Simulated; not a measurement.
`[NH2][Sn][NH2]` + CH₃SH → `C[S][Sn][NH2]` + NH₃  (ligand exchange at the Sn–N bond)

Isolated molecules relaxed with PBE0-D4/def2-TZVP; ΔE leaves out vibrations. CBS: MP2 limit from def2 TZ/QZ plus the TZ coupled-cluster correction, frozen cores. This one scheme is used for every species. DFT in def2-TZVPP. def2 core potentials past Kr. For Sn outer-core shells are correlated without core-valence functions, which leaves a few kJ/mol of doubt a bond. Each species was taken in one conformer, which may not be the lowest.

```csv
level,ΔE (kcal/mol),difference from CCSD(T)/CBS
revPBE-D4,-16.9,-1.6
r2SCAN-D4,-15.8,-0.5
PBE0-D4,-16.5,-1.2
ωB97X-V,-13.5,1.8
ωB97M-V,-14.1,1.2
PBE-QIDH,-15.2,0.1
revPBE,-15.1,0.2
BLYP,-13.9,1.4
PBE0,-15.4,-0.1
r2SCANh,-15.4,-0.1
CAM-B3LYP,-12.4,2.9
RPA@PBE/def2-TZVPP,-13.4,1.9
CCSD(T)/def2-SVP,-14.7,0.6
HF/def2-TZVPP,-12.2,3.1
CCSD/def2-TZVPP,-13.6,1.7
HF/CBS(def2),-12.0,3.3
CCSD(T)/CBS,-15.3,0
```

Largest T1 diagnostic among the species: 0.016.

In def2-TZVPP, CCSD(T) changes the Hartree–Fock value by −2.2 kcal/mol (the triples alone add −0.8 kcal/mol) and MP2 changes it by −3.0 kcal/mol. The D4 term adds −2.0 kcal/mol with B3LYP and −1.1 kcal/mol with PBE0; it sums over pairs of atoms, weighted by their polarisabilities, and B3LYP, whose exchange is more repulsive, gets the larger term. Leaving LDA and LC-ωPBE aside and taking each functional with its dispersion term where it has one, the values spread over 3.5 kcal/mol, from revPBE-D4 to ωB97X-V.

B3LYP here is the variant with VWN-RPA as its local correlation; programs differ in this.

CCSD(T)/CBS has its own doubt, a few kJ/mol and more with outer-core shells, so smaller differences from it don't rank the levels.

Wall-clock times of runs on species here (4 to 9 atoms): revPBE-D4/def2-TZVPP single point (4 runs), 0.3 to 1.9 s each; PBE-D4/def2-TZVPP single point (4 runs), 0.4 to 2.2 s each; B97M-V/def2-TZVPP single point (4 runs), 0.9 to 8 s each; PBE0-D4/def2-TZVP vibrational analysis (4 runs), 7.5 s to 1.8 min each. They ran on 2 to 4 threads of various AMD EPYC, Arm Neoverse and Intel Xeon processors. The hosts were shared, so the times are rough. The program was a development build.
